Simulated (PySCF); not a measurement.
Job file and geometry (Å, from PBE0-D3(BJ)/def2-SVP) of an NMR shielding run on `[I][Zr+]1234([I])([I])<-[cH]5[cH]->1[cH]->2[cH-]->3[cH]->45`, C₅H₅I₃Zr, GIAO B3LYP/pcSseg-1 I:def2-TZVP Zr:def2-TZVP NMR shielding, core potentials past Kr, else non-relativistic, gas phase (PySCF 2.14.0, density-fitted response routines); density fitting, a coarse starting grid and PySCF grid level 2 are the driver's defaults:

```
$ OMP_NUM_THREADS=1 python probes_run.py task.json out

{"job": {"kind": "nmr", "xc": "B3LYP", "basis": {"default": "pcSseg-1", "I": "def2-TZVP", "Zr": "def2-TZVP"}, "pop": false}, "charge": 0, "multiplicity": 1}
Zr     0.030846     0.003712    -1.313527
C     -1.225304    -0.089941     0.824371
C     -0.474774     1.111828     0.860884
C      0.897561     0.767348     0.884723
C      0.995824    -0.648826     0.882612
C     -0.315550    -1.177655     0.851836
H     -2.311457    -0.165629     0.774425
H     -0.881775     2.121167     0.856621
H      1.734061     1.465373     0.889276
H      1.920884    -1.223674     0.888592
H     -0.581508    -2.233121     0.837070
I      2.564745     0.003234    -2.314964
I     -1.176323     2.173084    -2.435728
I     -1.196659    -2.150700    -2.442979
```

Q: What does the program print?

A: 
```
coarse grid: 70544 points
cycle   1  E = -1109.0779068877  dE = -1.069e+02  |g| = 9.130e+00  |ddm| = 3.409e+01
cycle   2  E = -654.5926518950  dE =  4.545e+02  |g| = 2.681e+01  |ddm| = 2.025e+02
cycle   3  E = -1104.9176444802  dE = -4.503e+02  |g| = 6.920e+00  |ddm| = 2.031e+02
cycle   4  E = -1090.5398478264  dE =  1.438e+01  |g| = 1.155e+01  |ddm| = 2.830e+01
cycle   5  E = -1121.3403889658  dE = -3.080e+01  |g| = 7.018e+00  |ddm| = 1.776e+01
cycle   6  E = -1125.0252533527  dE = -3.685e+00  |g| = 5.985e+00  |ddm| = 4.858e+00
cycle   7  E = -1126.9513146398  dE = -1.926e+00  |g| = 5.013e+00  |ddm| = 5.023e+00
cycle   8  E = -1130.5103935528  dE = -3.559e+00  |g| = 3.858e+00  |ddm| = 4.584e+00
cycle   9  E = -1133.8847343539  dE = -3.374e+00  |g| = 1.199e+00  |ddm| = 2.378e+00
cycle  10  E = -1133.4725849816  dE =  4.121e-01  |g| = 1.766e+00  |ddm| = 1.676e+00
cycle  11  E = -1133.9999442494  dE = -5.274e-01  |g| = 9.635e-01  |ddm| = 6.319e-01
cycle  12  E = -1134.2145913953  dE = -2.146e-01  |g| = 3.220e-01  |ddm| = 9.680e-01
cycle  13  E = -1134.2396745942  dE = -2.508e-02  |g| = 1.063e-01  |ddm| = 4.208e-01
cycle  14  E = -1134.2423169977  dE = -2.642e-03  |g| = 3.070e-02  |ddm| = 1.275e-01
cycle  15  E = -1134.2425210334  dE = -2.040e-04  |g| = 9.636e-03  |ddm| = 3.587e-02
cycle  16  E = -1134.2425394454  dE = -1.841e-05  |g| = 3.049e-03  |ddm| = 1.136e-02
cycle  17  E = -1134.2425420319  dE = -2.586e-06  |g| = 7.145e-04  |ddm| = 3.491e-03
final grid: 139440 points
cycle  18  E = -1134.2428653564  dE = -1.108e-06  |g| = 1.631e-03  |ddm| = 6.743e-03
cycle  19  E = -1134.2428609151  dE =  4.441e-06  |g| = 4.371e-03  |ddm| = 5.398e-03
cycle  20  E = -1134.2428659241  dE = -5.009e-06  |g| = 7.188e-04  |ddm| = 4.135e-03
cycle  21  E = -1134.2428660519  dE = -1.279e-07  |g| = 9.047e-05  |ddm| = 6.899e-04
cycle  22  E = -1134.2428660535  dE = -1.568e-09  |g| = 4.503e-05  |ddm| = 1.209e-04
cycle  23  E = -1134.2428660539  dE = -4.329e-10  |g| = 7.793e-06  |ddm| = 4.658e-05
converged SCF energy = -1134.2428660539

GIAO shielding tensors (ppm)
atom      isotropic    diamagn.    paramagn.     s11        s22        s33       span
  0 Zr         nan         nan         nan        nan        nan        nan        nan
  1 C       58.403     250.927    -192.524     -4.474     28.506    151.177    155.650
  2 C       57.642     250.565    -192.923    -12.605     32.706    152.825    165.430
  3 C       58.432     250.744    -192.312     -6.631     30.535    151.393    158.024
  4 C       58.358     250.641    -192.282     -8.335     31.641    151.769    160.104
  5 C       57.833     250.555    -192.722    -11.584     32.519    152.565    164.149
  6 H       25.020      30.442      -5.422     23.454     24.769     26.836      3.382
  7 H       24.315      30.911      -6.596     21.673     24.716     26.555      4.882
  8 H       24.836      30.509      -5.673     22.869     24.923     26.715      3.846
  9 H       24.678      30.605      -5.927     22.440     24.944     26.650      4.210
 10 H       24.398      30.832      -6.434     21.823     24.785     26.586      4.763
 11 I          nan         nan         nan        nan        nan        nan        nan
 12 I          nan         nan         nan        nan        nan        nan        nan
 13 I          nan         nan         nan        nan        nan        nan        nan
```

Q: Turn these shieldings into chemical shifts. References, each an isolated molecule treated in the same way: 13C (179.24 ppm), 1H (31.38 ppm) vs TMS.

A: Averaging equivalent atoms: C 1/2/3/4/5: 121.1; H 6/7/8/9/10: 6.73 ppm. No reference was computed at this level for Zr, I. 

I, Zr is described by an effective core potential, so it has no shielding of its own here; spin–orbit effects on the atoms bonded to it, which can be large, are absent, and the values of these neighbours are rough.

Size and cost of the density-fitted run: 300 basis functions, 5.2 min wall time on 1 thread of an Intel Xeon, shared host; peak memory 1.7 GiB.
